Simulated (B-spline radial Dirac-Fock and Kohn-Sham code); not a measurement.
Pu⁸⁴⁺: scattering cross sections and density moments

System: Pu⁸⁴⁺, [He] 2s2 2p6.

Model: Dirac-Fock densities. Program: an atomic code on a B-spline grid.

| Item | Value |
| --- | --- |
| Sum of ⟨r⟩ | 0.4354 bohr |
| Sum of ⟨r²⟩ | 0.02623 bohr² |
| Sum of ⟨1/r⟩ | 480.68 per bohr |
| Langevin diamagnetic susceptibility | -0.0208 × 10⁻⁶ cm³/mol |
| Lamb shielding (α²/3)Σ⟨1/r⟩ | 8532 ppm |

Coherent scattering is the Thomson cross section weighted by f₀², without anomalous dispersion; incoherent scattering is Klein-Nishina weighted by S. The Lamb formula is the non-relativistic shielding expression. Electron correlation is left out. A dash stands where the photon energy is too low for the approximation behind that column; near and below the binding energies the other columns are rough too.

| hν (keV) | coherent (b) | incoherent (b) | incoherent per electron (b) |
| --- | --- | --- | --- |
| 1 | 66.52 | – | – |
| 2 | 66.49 | – | – |
| 5 | 66.32 | – | – |
| 8.0478 | 65.99 | – | – |
| 10 | 65.70 | – | – |
| 100 | 28.04 | – | – |
| 200 | 10.79 | 2.499 | 0.250 |
| 500 | 2.447 | 2.429 | 0.243 |

Values without a named source are computed, but for edge energies of neutral atoms, which are taken from tables.
